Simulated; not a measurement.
W3+, configuration [Kr] 4d10 4f14 5s2 5p5 5d3 6s1 (not the ground configuration).

All-electron calculation, scalar-relativistic Kohn-Sham, BP86, spin-polarised, spherical densities, point nucleus; open shells are filled with parallel spins first (spin-orbit coupling, left out, can overturn this in heavy ions). Program: a radial shooting solver on a logarithmic mesh with Libxc functionals.

Energy parts (eV):
part                       energy
total                  -439223.21
kinetic                 484066.08
electron-nucleus      -1083555.97
Hartree                 169073.95
exchange-correlation     -8807.27

Orbitals (lengths in bohr, moments of r in powers of bohr):
orbital  occ.  eigenvalue (eV)      <r^2>       <r^4>
1s up       1        -69543.68  0.0004627   5.811e-07
1s down     1        -69543.55  0.0004627   5.811e-07
2s up       1        -12032.53   0.007117  0.00008744
2s down     1        -12032.28   0.007117  0.00008743
2p up       3        -10526.75   0.005890  0.00006870
2p down     3        -10526.51   0.005890  0.00006870
3s up       1        -2798.629    0.04620    0.003215
3s down     1        -2798.509    0.04620    0.003215
3p up       3        -2352.767    0.04698    0.003461
3p down     3        -2352.628    0.04698    0.003461
3d up       5        -1840.138    0.03897    0.002675
3d down     5        -1839.941    0.03897    0.002675
4s up       1        -605.7520     0.2281     0.07550
4s down     1        -605.4502     0.2281     0.07545
4p up       3        -459.5351     0.2599      0.1008
4p down     3        -459.2328     0.2598      0.1006
4d up       5        -274.2841     0.3032      0.1485
4d down     5        -273.9119     0.3025      0.1474
5s up       1        -114.8745      1.257       2.301
5s down     1        -112.2742      1.240       2.241
5p up       3         -78.3409      1.685       4.267
5p down     2         -75.2196      1.663       4.167
4f up       7         -69.0608     0.4591      0.4875
4f down     7         -68.3468     0.4479      0.4559
5d up       3         -36.3168      3.223       16.89
5d down     0         -32.7458      3.292       18.13
6s up       1         -31.4711      6.880       66.89
6s down     0         -28.6547      7.328       76.96
6p up       0         -23.0565      9.776       136.2
6d up       0         -13.2772      20.00       580.7
5f up       0         -11.1979      16.52       447.8

The highest occupied level is 6s up at -31.471 eV. The configuration is held as typed, so some empty levels lie below it. Spin moment in Bohr magnetons: 5.

The run behind this took 0.36 s of wall time on one thread (processor not recorded).
